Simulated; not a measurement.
`C[Si](C)(C)C#Cc1cc2sc(-c3cc4sc(-c5cc6sc(C#C[Si](C)(C)C)cc6s5)cc4s3)cc2s1` with charge -1. Charge -1, multiplicity 2. Geometry PBE-D4/def2-SVP, that of the neutral singlet; atoms count from 1.

```xyz
60

C    11.035   -7.361   -2.986
Si    9.418   -8.326   -2.824
C     9.542   -9.589   -1.423
C     8.985   -9.179   -4.454
C     8.061   -7.136   -2.425
C     7.147   -6.340   -2.169
C     6.117   -5.433   -1.867
C     4.974   -5.135   -2.618
C     4.171   -4.164   -1.978
S     2.667   -3.372   -2.356
C     2.730   -2.438   -0.855
C     1.680   -1.505   -0.532
C     1.589   -0.672    0.588
C     0.411    0.108    0.564
S    -0.291    1.308    1.612
C    -1.682    1.502    0.534
C    -2.731    2.436    0.857
C    -3.875    2.729    0.109
C    -4.682    3.702    0.744
S    -6.186    4.488    0.365
C    -6.117    5.432    1.868
C    -7.147    6.340    2.169
C    -8.060    7.137    2.425
Si   -9.416    8.329    2.822
C   -11.071    7.500    2.437
C    -9.191    9.877    1.761
C    -9.296    8.759    4.659
C    -4.973    5.137    2.617
C    -4.171    4.164    1.979
S    -2.665    3.374    2.355
C    -1.591    0.669   -0.585
C    -0.413   -0.111   -0.562
S     0.290   -1.311   -1.610
C     3.871   -2.735   -0.104
C     4.680   -3.706   -0.741
S     6.183   -4.493   -0.361
H    10.968   -6.606   -3.795
H    11.876   -8.047   -3.221
H    11.277   -6.831   -2.043
H     9.766   -9.091   -0.458
H     8.591  -10.147   -1.306
H    10.350  -10.321   -1.629
H     8.027   -9.732   -4.372
H     9.777   -9.902   -4.737
H     8.884   -8.440   -5.275
H     4.762   -5.618   -3.579
H     2.352   -0.640    1.376
H    -4.101    2.254   -0.854
H   -11.206    6.581    3.042
H   -11.912    8.188    2.660
H   -11.133    7.217    1.366
H    -8.213   10.359    1.964
H    -9.232    9.628    0.682
H    -9.991   10.616    1.975
H    -8.317    9.223    4.895
H    -9.405    7.851    5.287
H   -10.095    9.474    4.944
H    -4.758    5.623    3.576
H    -2.353    0.638   -1.374
H     4.095   -2.263    0.861
```

Single mean-field runs in def2-SVP are fitted with def2-universal-jkfit.

Problem. Estimate the Mulliken populations of the heavy atoms from the PBE0/def2-SVP orbitals of the program.

Solution. 
| atom | charge (e) | spin (α − β) |
| --- | --- | --- |
| C1 | -0.32 | 0.00 |
| Si2 | 0.53 | 0.00 |
| C3 | -0.32 | 0.00 |
| C4 | -0.33 | 0.00 |
| C5 | -0.45 | 0.10 |
| C6 | 0.15 | -0.05 |
| C7 | -0.21 | 0.12 |
| C8 | 0.03 | -0.03 |
| C9 | -0.07 | 0.06 |
| S10 | 0.09 | 0.04 |
| C11 | -0.10 | 0.01 |
| C12 | -0.11 | 0.09 |
| C13 | -0.05 | 0.03 |
| C14 | -0.06 | 0.01 |
| S15 | 0.08 | 0.04 |
| C16 | -0.11 | 0.09 |
| C17 | -0.10 | 0.01 |
| C18 | -0.05 | 0.10 |
| C19 | -0.06 | -0.04 |
| S20 | 0.12 | 0.02 |
| C21 | -0.21 | 0.12 |
| C22 | 0.15 | -0.05 |
| C23 | -0.45 | 0.10 |
| Si24 | 0.53 | 0.00 |
| C25 | -0.32 | 0.00 |
| C26 | -0.32 | 0.00 |
| C27 | -0.33 | 0.00 |
| C28 | 0.03 | -0.03 |
| C29 | -0.07 | 0.06 |
| S30 | 0.09 | 0.04 |
| C31 | -0.05 | 0.03 |
| C32 | -0.06 | 0.01 |
| S33 | 0.08 | 0.04 |
| C34 | -0.05 | 0.10 |
| C35 | -0.06 | -0.04 |
| S36 | 0.12 | 0.02 |
Mulliken values depend strongly on the basis.

Problem. Where does the spin sit?

Solution. Summed by element: C 0.80, Si 0.01, S 0.20, H -0.01, of 1 unpaired in all. Largest on single atoms: C21 0.12, C7 0.12, C23 0.10.

Problem. And the Mayer bond orders between heavy atoms (over 0.3, the first 40 of 41)?

Solution. C1–Si2 1.01 (1.89 Å); Si2–C3 1.01 (1.89 Å); Si2–C4 1.01 (1.89 Å); Si2–C5 0.90 (1.85 Å); C5–C6 2.65 (1.24 Å); C6–C7 1.12 (1.41 Å); C7–C8 1.42 (1.40 Å); C7–S36 1.03 (1.78 Å); C8–C9 1.34 (1.41 Å); C9–S10 1.04 (1.74 Å); C9–C35 1.35 (1.41 Å); S10–C11 1.06 (1.77 Å); C11–C12 1.26 (1.44 Å); C11–C34 1.42 (1.40 Å); C12–C13 1.41 (1.40 Å); C12–S33 1.05 (1.77 Å); C13–C14 1.36 (1.41 Å); C14–S15 1.05 (1.74 Å); C14–C32 1.34 (1.41 Å); S15–C16 1.05 (1.77 Å); C16–C17 1.26 (1.44 Å); C16–C31 1.41 (1.40 Å); C17–C18 1.42 (1.40 Å); C17–S30 1.06 (1.77 Å); C18–C19 1.33 (1.42 Å); C19–S20 1.06 (1.74 Å); C19–C29 1.35 (1.41 Å); S20–C21 1.03 (1.78 Å); C21–C22 1.12 (1.41 Å); C21–C28 1.42 (1.40 Å); C22–C23 2.65 (1.24 Å); C23–Si24 0.90 (1.85 Å); Si24–C25 1.01 (1.89 Å); Si24–C26 1.01 (1.89 Å); Si24–C27 1.01 (1.89 Å); C28–C29 1.34 (1.41 Å); C29–S30 1.04 (1.74 Å); C31–C32 1.36 (1.41 Å); C32–S33 1.05 (1.74 Å); C34–C35 1.33 (1.42 Å).
